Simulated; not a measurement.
Polarisabilities and homonuclear dispersion coefficients (atomic units). Code: a radial shooting solver on a logarithmic mesh with Libxc functionals. Model: scalar-relativistic Kohn-Sham, LB94 model potential, spin-polarised, spherical densities, finite nucleus; open shells are filled with parallel spins first (spin-orbit coupling, left out, can overturn this in heavy ions); Fermi nuclear charge, rms radius of each element as measured or else 0.836 A^(1/3) + 0.57 fm. Response by self-consistent Sternheimer equations with the Hartree and adiabatic LDA kernel, the relativistic mass of each level held fixed and spin-orbit coupling left out. For heavy and open-shell atoms this level of theory can miss by tens of per cent. "Uncoupled" leaves out the induced potential. Quadrupole and octupole values are given only where no p, d or f shell is open.

species      configuration  alpha1 (bohr^3)  alpha1, uncoupled     C6  recommended alpha1
Os       [Xe] 4f14 5d6 6s2            42.37              86.53  450.2            57 +/- 3
Os+      [Xe] 4f14 5d6 6s1            23.67              41.19  190.2                   -
Os2+         [Xe] 4f14 5d6            10.64              16.49  67.99                   -
Os3+         [Xe] 4f14 5d5            7.014              10.40  39.28                   -
Os4+         [Xe] 4f14 5d4            4.788              7.044  23.56                   -
Os5+         [Xe] 4f14 5d3            3.392              5.039  14.79                   -
Os6+         [Xe] 4f14 5d2            2.473              3.763  9.638                   -

Recommended values: Schwerdtfeger and Nagle, table of static dipole polarisabilities (2023 update), measured or computed.

Time and hardware: 7 timed runs behind this took 2.2 to 3.5 s of wall time each (median 2.3 s), on one thread (processor not recorded).
